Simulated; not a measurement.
The rutherfordium ion Rf+, 103 electrons, occupied as [Rn] 5f14 7s2 6f1 (not the ground configuration). Method: scalar-relativistic Kohn-Sham, SCAN, spin-unpolarised, spherical densities, finite nucleus; meta-GGA in the generalised Kohn-Sham scheme; Fermi nuclear charge, rms radius 5.95 fm (estimated from 0.836 A^(1/3) + 0.57 fm); computed with a radial shooting solver on a logarithmic mesh with Libxc functionals.

Unscreened Slater integrals over Kohn-Sham orbitals (eV).

F0(6f,6f): 2.9015
F2(6f,6f): 1.5630
F4(6f,6f): 1.0300
F6(6f,6f): 0.75741
F0(6f,7s): 3.6710
G3(6f,7s): 0.28114
F0(6f,5f): 3.7236
F2(6f,5f): 0.13684
F4(6f,5f): 0.026835
F6(6f,5f): 0.013630
G0(6f,5f): 0.016444
G2(6f,5f): 0.016915
G4(6f,5f): 0.012794
G6(6f,5f): 0.0099025
F0(6f,6p): 3.7126
F2(6f,6p): 0.27649
G2(6f,6p): 0.024119
G4(6f,6p): 0.017816
F0(7s,7s): 8.6551
F0(7s,5f): 11.008
G3(7s,5f): 0.60070
F0(7s,6p): 10.470
G1(7s,6p): 1.2624
F0(5f,5f): 26.462
F2(5f,5f): 13.193
F4(5f,5f): 8.6577
F6(5f,5f): 6.3768
F0(5f,6p): 19.540
F2(5f,6p): 8.1535
G2(5f,6p): 4.7730
G4(5f,6p): 3.5968
F0(6p,6p): 16.869
F2(6p,6p): 9.2647

Derived for the open shells (J is the average intra-shell exchange parameter used in DFT+U). 6f: F4/F2 = 0.659, F6/F2 = 0.485, J = (286 F2 + 195 F4 + 250 F6)/6435 = 0.1301 eV.

The calculation behind this took 0.25 s of wall time on one thread (processor not recorded).
